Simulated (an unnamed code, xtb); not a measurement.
Final energies of Si(Me)3(Vi) (drawn as C=C[Si](C)(C)C), multiplicity 1 in kcal/mol relative to the start "every atom displaced at random, sigma 0.10 A", each level at its own relaxed geometry (xtb for GFN2-xTB, else the unnamed code in def2-SVP; the unnamed code runs restricted). Saddle points were followed down their imaginary modes. An optimiser finds the nearest stationary point, so a lower structure may exist.

PBE started from a stationary point reached with GFN2-xTB; PBE0 started from a stationary point reached with GFN2-xTB, and so inherits that basin.

The structure taken as zero, at PBE0/def2-SVP:

```xyz
18

C      0.7542     2.0653    -1.3670
C      0.1221     1.6227    -0.2733
Si    -0.1145    -0.1853     0.1891
C     -1.9611    -0.5458     0.3189
C      0.6951    -0.4981     1.8635
C      0.6681    -1.2869    -1.1226
H      0.8644     3.1334    -1.5894
H      1.1959     1.3794    -2.0994
H     -0.2906     2.3819     0.4079
H     -2.1400    -1.5916     0.6170
H     -2.4673    -0.3756    -0.6443
H     -2.4406     0.1029     1.0694
H      0.2629     0.1518     2.6411
H      0.5522    -1.5431     2.1829
H      1.7777    -0.2998     1.8238
H      0.2093    -1.1253    -2.1110
H      1.7496    -1.0992    -1.2141
H      0.5347    -2.3492    -0.8625
```
Charge 0, spin multiplicity 1.

```csv
start,ends at PBE0 as,GFN2-xTB,PBE,PBE0
positions of C1 and Si3 exchanged,CC(C)(C)C=[SiH2] (Cs),-6.6,38.8,?
"every atom displaced at random, sigma 0.10 A",same bonds (Cs),0.0,0.0,0.0
```

Question: Estimate the withheld PBE0 energies.

Answer: 
- positions of C1 and Si3 exchanged, PBE0: 40.8
